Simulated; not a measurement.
Compare A (`[CH3][AlH][SnH2][SiH3]`) with its isomer B (`[AlH2][SiH2][CH2][SnH3]`).

Gas-phase electronic energies from the program, PBE0-D4/def2-TZVP geometries. CCSD(T)/CBS is the MP2 limit (def2-TZVPP, def2-QZVPP) plus CCSD(T) − MP2 in def2-TZVPP, frozen cores. DFT in def2-TZVPP. B3LYP here is the variant with VWN-RPA as its local correlation; programs differ in this. Elements past krypton have def2 core potentials. For Sn outer-core shells are correlated without core-valence functions, which leaves a few kJ/mol of doubt a bond. One conformer a species, not always the lowest. Close contacts that the SMILES don't draw, and that count in the energies: H···Al 1.96 Å in `[AlH2][SiH2][CH2][SnH3]`.

A:

```xyz
13

C    -0.998   -0.212    2.295
Al    0.298   -1.308    1.333
Sn    1.073   -0.665   -1.132
Si   -0.068    1.455   -2.021
H    -0.572    0.137    3.242
H    -1.337    0.661    1.734
H    -1.878   -0.810    2.557
H     0.899   -2.607    2.032
H     0.752   -1.924   -2.253
H     2.767   -0.408   -1.221
H    -1.546    1.273   -2.036
H     0.373    1.801   -3.399
H     0.238    2.608   -1.130
```

B:

Z-matrix (Å, degrees):
```
Sn
Si 1 3.209
Al 1 3.290 2 44.5
C 1 2.131 2 34.9 3 138.4
H 1 1.781 2 71.3 3 -16.0
H 1 1.703 2 139.4 3 74.2
H 1 1.703 2 108.4 3 -113.9
H 2 1.496 1 95.4 3 113.0
H 2 1.494 1 148.0 3 -113.7
H 3 1.598 1 92.1 2 115.0
H 3 1.590 1 119.8 2 -118.1
H 4 1.092 1 106.9 2 -117.9
H 4 1.091 1 110.4 2 124.0
```

Q: Which is lower in electronic energy at CCSD(T)/CBS, and by how much? (Estimate.)

A: Computed: A, by 17.5 kcal/mol.

Q: Give E(B) − E(A) in kcal/mol with CCSD(T)/def2-TZVPP, PBE0-D4, r2SCAN-D4, CCSD/def2-TZVPP, MP2/def2-TZVPP, PBE-D4, B3LYP. (An estimate is asked.)

A: Computed: CCSD(T)/def2-TZVPP 16.6, PBE0-D4 17.9, r2SCAN-D4 18.2, CCSD/def2-TZVPP 17.8, MP2/def2-TZVPP 17.5, PBE-D4 17.6, B3LYP 22.2. None reverses the order clearly.

Largest T1 diagnostic: 0.013.

In def2-TZVPP, CCSD(T) changes the Hartree–Fock value by −6.3 kcal/mol (the triples alone add −1.2 kcal/mol) and MP2 changes it by −5.3 kcal/mol. The D4 term adds −2.7 kcal/mol with B3LYP and −1.3 kcal/mol with PBE0; it sums over pairs of atoms, weighted by their polarisabilities, and B3LYP, whose exchange is more repulsive, gets the larger term.

Wall times of runs on species here (13 atoms): PBE-D4/def2-TZVPP single point (2 runs), 2.9 to 3.4 s each; PBE0-D4/def2-TZVPP single point (2 runs), 3.5 to 4.6 s each; r2SCAN-D4/def2-TZVPP single point (2 runs), 4.6 to 6.5 s each; MP2/def2-QZVPP single point (2 runs), 24 to 43 s each; PBE0-D4/def2-TZVP relaxation (2 runs), 24 to 47 s each; CCSD(T)/def2-TZVPP single point (2 runs), 2.7 to 5.9 min each. They ran on 4 threads of Arm Neoverse V1 or Intel Xeon at 2.6 GHz. The hosts were shared, and the program was a development build.
